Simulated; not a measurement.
Geometry (Å), basis 6-31G*:
```xyz
2

Sc     0.00000     0.00000    -0.45834
O      0.00000     0.00000     1.20314
```

Output of a run of the program:

```
Functional definition: PBE0
integrals: 0.01 GiB planned
491 factors; integrals over basis functions are off by at most 9.1e-4 eV
mean field: 0.17 GiB planned
mean field evaluation 1: about -22725.7283 eV, gradient 5.4e1 eV
mean field evaluation 2: about -22488.4822 eV, gradient 1.8e2 eV
mean field evaluation 4: about -22737.6243 eV, gradient 1.0e1 eV
mean field evaluation 8: about -22738.1074 eV, gradient 4.4e-1 eV
mean field evaluation 16: about -22738.1090 eV, gradient 8.9e-4 eV
mean field -22738.10895275 eV, -835.6100915696 hartree, gradient 6.2e-5 eV, S^2 0.751958; 1 other end points of the search recorded, 0 dependent functions left out
reference -22738.10898415 eV, -835.6100927237 hartree; 15, 14 occupied and 36, 37 virtual orbitals, 491 factors
Total energy: -22738.10898415 eV, -835.6100927237 hartree
```

Question: Write an input that produces this run.

Answer: This is not unique; one that fits is 
Input:
```yaml
crystal:
  periodic: [false, false, false]
  atoms:
    - {symbol: Sc, position_ang: [-0.00000000, -0.00000000, -0.45833916]}
    - {symbol: O, position_ang: [0.00000000, 0.00000000, 1.20314028]}
basis:
  gaussian:
    orbitals: 6-31G*
hamiltonian:
  xc: {name: PBE0}
magnetization: {spin_polarized: true, initial_magnetization: 1}
```

The spin state was set by rule; other spins were not relaxed.
